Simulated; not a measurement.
A nudged elastic band was laid between two geometries of CH₄Cl₂Sn (8 atoms, charge 0, multiplicity 1).

All numbers below come from RKS PBE/def2-SVP.

```
movable images  : 5
climbing image  : yes
spring          : 5.0 eV/Å²
optimiser       : quadratic models (default)
start path      : through a guess of the saddle point
force threshold : 0.05 eV/Å
iteration limit : 60
end points      : relaxed
```

Initial state:

```xyz
8
Properties=species:S:1:pos:R:3
Sn 0.200 -0.053 0.529
H -0.473 -0.259 2.104
C 2.337 0.040 0.276
H 2.788 -0.907 0.629
H 2.552 0.182 -0.800
H 2.736 0.894 0.856
Cl -0.725 1.945 -0.356
Cl -0.611 -1.842 -0.804
```

Final state:

```xyz
8
Properties=species:S:1:pos:R:3
Sn -1.090 -0.153 0.303
H 1.877 0.066 1.948
C 2.258 0.085 0.908
H 1.979 -0.846 0.378
H 1.857 0.964 0.366
H 3.362 0.159 0.934
Cl -0.849 1.715 -1.214
Cl -0.589 -1.989 -1.188
```

Q: What changes between the two ends?

A: Bonds broken: Sn1–H2, Sn1–C3. Bonds formed: H2–C3. CH4Cl2Sn becomes CH4 + Cl2Sn.

Q: Give the energies along the band, and the barrier.

A: It converged. The highest image is number 2 of 0 to 6, 230.7 kJ/mol above the first end and 315.7 kJ/mol above the last; the last end lies 84.9 kJ/mol below the first. Neighbouring images differ by up to 2.2 eV, so the band resolves the path poorly. A vibrational analysis at the climbing image gives one clearly imaginary mode, 1075i cm⁻¹: a first-order saddle point. The orbitals stay closed-shell, which can raise the energy where a bond breaks towards radicals; this wasn't checked here.

| image | path coordinate (Å) | energy (kJ/mol) | Sn1–H2 (Å) | Sn1–C3 (Å) | H2–C3 (Å) |
| --- | --- | --- | --- | --- | --- |
| 0 | 0.00 | 0.0 | 1.73 | 2.15 | 3.37 |
| 1 | 1.10 | 17.2 | 1.71 | 2.13 | 3.00 |
| 2 | 2.21 | 230.7 | 1.71 | 2.42 | 2.01 |
| 3 | 2.88 | 29.4 | 1.97 | 2.67 | 1.33 |
| 4 | 3.56 | -80.7 | 2.56 | 3.23 | 1.12 |
| 5 | 4.23 | -84.3 | 3.02 | 3.41 | 1.11 |
| 6 | 4.91 | -84.9 | 3.40 | 3.41 | 1.11 |

Q: What is the geometry of the highest image?

A: 
```xyz
8
Properties=species:S:1:pos:R:3
Sn -0.301 -0.037 0.591
H 0.764 0.026 1.925
C 2.118 0.022 0.436
H 2.412 -1.028 0.253
H 2.192 0.653 -0.472
H 2.699 0.479 1.260
Cl -0.611 1.867 -0.797
Cl -0.468 -1.981 -0.763
```

Time of the run: 73 s on 2 threads of Intel(R) Xeon(R) 6975P-C (Granite Rapids), on a shared host, peak memory 0.16 GiB.
